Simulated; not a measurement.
Reactions of CH8OSSi2 (`C[SiH](S)O[SiH3]`).

Program: an electronic-structure code. Geometries: PBE0-D4/def2-TZVP. ΔE: electronic, gas phase. CCSD(T)/CBS is the MP2 limit (def2-TZVPP, def2-QZVPP) plus CCSD(T) − MP2 in def2-TZVPP, frozen cores. Functionals use def2-TZVPP. def2 core potentials past Kr. For Br, Ga, I, In, Mg outer-core shells are correlated without core-valence functions, which leaves a few kJ/mol of doubt a bond. Scalar relativity is left out up to krypton. One conformer a species, not always the lowest.

```csv
reaction,r2SCAN-D4 (kJ/mol),HF/CBS(def2) (kJ/mol)
`C[SiH](S)O[SiH3]` + `C[SiH2]BO` → `C[SiH2]BO[SiH3]` + `C[SiH](O)S`,24,22
`C[SiH](S)O[SiH3]` + `CO[SiH](O)Br` → `CO[SiH](Br)O[SiH3]` + `C[SiH](O)S`,0,-3
`C[SiH](S)O[SiH3]` + `B[Si](C)(F)Cl` → `[SiH3]O[SiH](S)Cl` + `B[Si](C)(C)F`,17,13
`C[SiH](S)O[SiH3]` + `[OH][In]([SH])[Cl]` → `[SiH3][O][In]([SH])[Cl]` + `C[SiH](O)S`,5,-2
`C[SiH](S)O[SiH3]` + `[OH][Mg][OH]` → `[OH][Mg][O][SiH3]` + `C[SiH](O)S`,-21,-25
`C[SiH](S)O[SiH3]` + `[OH][Ga]([Cl])[Cl]` → `C[O][Ga]([Cl])[Cl]` + `[SiH3]O[SiH2]S`,113,95
`C[SiH](S)O[SiH3]` + `[OH][Ga]([OH])[F]` → `C[SiH](O)S` + `[OH][Ga]([F])[O][SiH3]`,5,-1
`C[SiH](S)O[SiH3]` + `N=C([SiH3])Cl` → `C[SiH](S)Cl` + `N=C([SiH3])O[SiH3]`,1,4
`C[SiH](S)O[SiH3]` + `[OH][In]([F])[SH]` → `[F][In]([SH])[O][SiH3]` + `C[SiH](O)S`,5,-2
`C[SiH](S)O[SiH3]` + `FCI` → `C[SiH](F)S` + `[SiH3]OCI`,-33,-25
```

Q: Give the CCSD(T)/CBS values in the same order. (Best estimate.)

A: the program gave: 24, -1, 14, 2, -21, 112, 5, 4, 3, -35 kJ/mol.

Largest T1 diagnostic: 0.016, for `[OH][In]([F])[SH]`.

Wall-clock times of runs on species here (5 to 14 atoms): PBE0-D4/def2-TZVPP single point (26 runs), 0.6 to 8.6 s each on 2 to 4 threads, plus one NVIDIA H100 GPU for one of the runs; PBE0-D4/def2-TZVP vibrational analysis (14 runs), 12 s to 4.4 min each on 2 to 4 threads. They ran on various AMD EPYC, Arm Neoverse and Intel Xeon processors (where recorded). Some hosts and some GPUs were shared with other jobs. The program was a development build.
